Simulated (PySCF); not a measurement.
Here is a job for PySCF.
```python
from pyscf import gto, scf, dft

mol = gto.M(
    atom='''
Ge   -0.000000   -0.000000   -1.164247
Br    0.000000    0.000000    1.064454
''',
    basis='6-311g**',
    charge=1,
    spin=0,
    verbose=3,
)

mf = dft.RKS(mol)
mf.xc = 'b3lyp'
mf.kernel()
```

### Question
What nuclear repulsion energy does B3LYP/6-311G** run with PySCF give?

### Answer
265.9300 Eh

### Question
Predict the HOMO energy from B3LYP/6-311G**.

### Answer
-15.11 eV
